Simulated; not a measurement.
Species: Mn III. Configuration: [Ar] 3d4.5 4f0.5 (fractional occupations, a model configuration).

All-electron calculation, scalar-relativistic Kohn-Sham, PBE, spin-polarised, spherical densities, point nucleus; open shells are filled with parallel spins first. Program: a radial shooting solver on a logarithmic mesh with Libxc functionals.

Energy parts (eV):
part                      energy
total                 -31488.971
kinetic                31838.327
electron-nucleus      -74634.132
Hartree                12709.375
exchange-correlation   -1402.541

Orbitals (lengths in bohr, moments of r in powers of bohr):
| orbital | occ. | eigenvalue (eV) | <r^4> |
|---|---|---|---|
| 1s down | 1 | -6453.439 | 0.00006400 |
| 1s up | 1 | -6453.418 | 0.00006401 |
| 2s up | 1 | -768.6292 | 0.01494 |
| 2s down | 1 | -766.5734 | 0.01480 |
| 2p up | 3 | -654.6417 | 0.01157 |
| 2p down | 3 | -653.0813 | 0.01143 |
| 3s up | 1 | -111.7840 | 1.105 |
| 3s down | 1 | -106.7055 | 1.128 |
| 3p up | 3 | -80.3679 | 1.536 |
| 3p down | 3 | -75.3795 | 1.596 |
| 3d up | 4.5 | -31.6835 | 4.990 |
| 3d down | 0 | -27.0065 | 6.100 |
| 4s up | 0 | -23.0690 | 70.76 |
| 4p up | 0 | -16.9109 | 143.3 |
| 4d up | 0 | -9.4180 | 779.3 |
| 4f up | 0.5 | -5.6430 | 3071 |

The highest occupied level is 4f up at -5.643 eV. The configuration is held as typed, so some empty levels lie below it. The density falls to 0.001 e/bohr^3 at r = 2.98 bohr. Spin moment in Bohr magnetons: 5. Summed over all electrons, <r^2> = 37.60 bohr^2, which gives a Langevin (diamagnetic) susceptibility term of -29.8 x 10^-6 cm^3/mol.

Timing: the calculation behind this took 0.21 s on one thread (processor not recorded).
